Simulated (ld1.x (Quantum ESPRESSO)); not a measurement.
Fr (Z = 87), PAW: configuration errors across variants

Fr (Z = 87), PAW, made with ld1.x (Quantum ESPRESSO) 7.5 (PBEsol, scalar-relativistic). Core [Xe] 4f14 5d10, reference 6s2 6p6 6d0 7s0 7p0 (charge +1). Waves: 6s (bound): rcut 2.80, rcutus 3.30 bohr; 7s (bound, empty): rcut 2.80, rcutus 3.30 bohr; 6p (bound): rcut 3.55, rcutus 4.00 bohr; 7p (bound, empty): rcut 3.55, rcutus 4.00 bohr; 6d (bound, empty): rcut 4.10, rcutus 4.40 bohr; 6d channel at 1.75 Ry: rcut 4.10, rcutus 4.40 bohr. Local part: all-electron potential smoothed inside 2.90 bohr (lloc = -1). Core correction: Bessel-smoothed model core inside 2.05 bohr. Augmentation charge: PSQ, inside the norm-conserving radii.

All-electron excitation energies from the reference (eV): (1) 6s2 6p6 6d0 7s1 7p0 -3.971; (2) 6s2 6p6 6d0 7s0.5 7p0 -2.450; (3) 6s2 6p6 6d0 7s0 7p1 -2.378.

The overlap operator is not positive definite (basis up to 400 Ry) in “base”, “waves 6p (bound): rcut 3.48, rcutus 3.68 bohr; 7p (bound): rcut 3.48, rcutus 3.68 bohr”, “core correction Bessel-smoothed model core inside 3.30 bohr”, “local potential all-electron potential smoothed inside 2.58 bohr (lloc = -1)”, “local potential all-electron potential smoothed inside 2.95 bohr (lloc = -1)”, “waves 6d (bound): rcut 3.26, rcutus 3.46 bohr; 6d channel at 1.75 Ry: rcut 3.26, rcutus 3.46 bohr”, “all radii but the core radius scaled by about 1.33 (s 4.40, p 5.32, d 5.86 bohr, rcut 3.72/4.72/5.46); local potential all-electron potential smoothed inside 3.86 bohr (lloc = -1)”, “waves 6s (bound): rcut 2.80, rcutus 3.20 bohr; 7s (bound): rcut 2.80, rcutus 3.20 bohr”. Such files are unfit for use, however small their errors in these radial tests.

2 further variants failed, have other tests or another functional or relativity, and are left out.

Errors AE − PS in meV (a dash: test not solved or not reliable):

```csv
change,(1),(2),(3),bound ghosts
base,+2.1,+1.1,+2.9,not determined (overlap not positive)
"waves 6p (bound): rcut 3.48, rcutus 3.68 bohr; 7p (bound): rcut 3.48, rcutus 3.68 bohr",+0.4,+0.3,+0.9,not determined (overlap not positive)
core correction Bessel-smoothed model core inside 3.30 bohr,+1.9,+1.0,+3.2,not determined (overlap not positive)
local potential all-electron potential smoothed inside 2.58 bohr (lloc = -1),+2.1,+1.1,+2.9,not determined (overlap not positive)
local potential all-electron potential smoothed inside 2.95 bohr (lloc = -1),+2.6,+1.3,+3.2,not determined (overlap not positive)
"waves 6d (bound): rcut 3.26, rcutus 3.46 bohr; 6d channel at 1.75 Ry: rcut 3.26, rcutus 3.46 bohr",+2.1,+1.1,+2.9,not determined (overlap not positive)
"all radii but the core radius scaled by about 1.33 (s 4.40, p 5.32, d 5.86 bohr, rcut 3.72/4.72/5.46); local potential all-electron potential smoothed inside 3.86 bohr (lloc = -1)",–,–,–,not determined (overlap not positive)
"waves 6s (bound): rcut 2.80, rcutus 3.20 bohr; 7s (bound): rcut 2.80, rcutus 3.20 bohr",+2.5,+1.2,+2.7,not determined (overlap not positive)
```

(1) Give the same row for: type TM; waves now 6s (bound): rc 3.30 bohr; 6p (bound): rc 4.00 bohr; 6d (bound): rc 4.40 bohr; local potential all-electron potential smoothed inside 3.80 bohr (lloc = -2).

## Answers

(1) -72, -44, -11; bound ghosts: none.

Cost: 9 timed runs behind this took 2.7 to 5.9 s of wall time each (median 3.8 s), on one thread (processor not recorded).
